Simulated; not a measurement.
The numbers below are computed, except where a source is named.
Pa LXXIX, configuration [Ne] 3s2 3p1. Level of theory: scalar-relativistic Kohn-Sham, BLYP, spin-polarised, spherical densities, finite nucleus; open shells are filled with parallel spins first (spin-orbit coupling, left out, can overturn this in heavy ions); Fermi nuclear charge, rms radius 5.6995 fm (a radial shooting solver on a logarithmic mesh with Libxc functionals).

Unscreened Slater integrals over Kohn-Sham orbitals (cm^-1). They are taken over the spin-up orbitals. Empty in this configuration: 3d.

| integral | value |
|---|---|
| F0(3p,3p) | 1405500 |
| F2(3p,3p) | 697750 |
| F0(3p,3s) | 1405700 |
| G1(3p,3s) | 911770 |
| F0(3p,2p) | 1859900 |
| F2(3p,2p) | 487890 |
| G0(3p,2p) | 198080 |
| G2(3p,2p) | 219840 |
| F0(3p,2s) | 1822300 |
| G1(3p,2s) | 157610 |
| F0(3p,3d) | 1470700 |
| F2(3p,3d) | 702920 |
| G1(3p,3d) | 731470 |
| G3(3p,3d) | 496310 |
| F0(3s,3s) | 1409600 |
| F0(3s,2p) | 1837100 |
| G1(3s,2p) | 198370 |
| F0(3s,2s) | 1814900 |
| G0(3s,2s) | 161720 |
| F0(3s,3d) | 1475100 |
| G2(3s,3d) | 592710 |
| F0(2p,2p) | 3752200 |
| F2(2p,2p) | 1764900 |
| F0(2p,2s) | 3563800 |
| G1(2p,2s) | 2071500 |
| F0(2p,3d) | 1996100 |
| F2(2p,3d) | 625400 |
| G1(2p,3d) | 601400 |
| G3(2p,3d) | 346840 |
| F0(2s,2s) | 3452600 |
| F0(2s,3d) | 1983200 |
| G2(2s,3d) | 507490 |
| F0(3d,3d) | 1588800 |
| F2(3d,3d) | 827590 |
| F4(3d,3d) | 537020 |

Derived for the open shells (J is the average intra-shell exchange parameter used in DFT+U). 3p: J = F2/5 = 139500 cm^-1.

The run behind this took 0.11 s of wall time on one thread (processor not recorded).
